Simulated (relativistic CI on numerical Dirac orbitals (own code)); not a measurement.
## The 27-electron sequence from Fr⁶⁰⁺ to Lr⁷⁶⁺

Calculated at this level of theory: Dirac-Coulomb-Breit CI, KLI orbitals optimised for each configuration, model QED (radiative potential, 1s self-energy scaled to tabulated hydrogen-like ionisation energies), unscaled Slater integrals (own radial code, finite nucleus).

CI space (outside the closed core [Ne]): 3s2 3p6 3d9, 3s2 3p6 3d7 4s2, 3s2 3p5 3d10, 3s 3p6 3d10, 3s2 3p6 3d8 4s, 3s2 3p6 3d8 4p, 3s2 3p6 3d8 4d. Levels of other configurations are missing.

Energies above each ion's lowest level, in eV. Levels are followed by their leading LS label, which can pass from one level to another where the coupling changes.

```csv
Ion,3s2 3p6 3d9 2D_5/2,3s2 3p6 3d9 2D_3/2,3s2 3p5 3d10 2P°_3/2,3s2 3p5 3d10 2P°_1/2,3s 3p6 3d10 2S_1/2
Fr⁶⁰⁺,0,145.5,625.08,1323.1,1636
Ra⁶¹⁺,0,153.63,640.77,1380.9,1700
Ac⁶²⁺,0,162.1,656.84,1441.3,1766.8
Th⁶³⁺,0,170.92,673.3,1504.3,1836.1
Pa⁶⁴⁺,0,180.1,690.14,1570.2,1908.5
Cm⁶⁹⁺,0,231.84,780.69,1946,2317.3
Bk⁷⁰⁺,0,243.42,800.15,2031.5,2409.7
Cf⁷¹⁺,0,255.44,820.07,2120.8,2505.8
Es⁷²⁺,0,267.91,840.48,2214.2,2606
Fm⁷³⁺,0,280.85,861.39,2311.8,2710.3
Md⁷⁴⁺,0,294.26,882.8,2413.9,2819.2
No⁷⁵⁺,0,308.15,904.74,2520.6,2932.7
Lr⁷⁶⁺,0,322.55,927.22,2632.1,3050.8
```

The lowest level keeps the configuration 3s2 3p6 3d9 and J = 5/2 throughout.

Between Z = 100 and 103 the energy of 3s2 3p6 3d9 2D_3/2 follows a local power law Z^4.7. For orientation: electrostatic splittings inside a shell grow about linearly with the screened charge, excitations that change n as its square, and fine structure as its fourth power; written in Z itself the exponents are larger, since the screened charge grows faster in proportion.

Cost: 13 timed runs behind this took 0.17 to 0.18 s of wall time each (median 0.17 s), on one thread (processor not recorded).
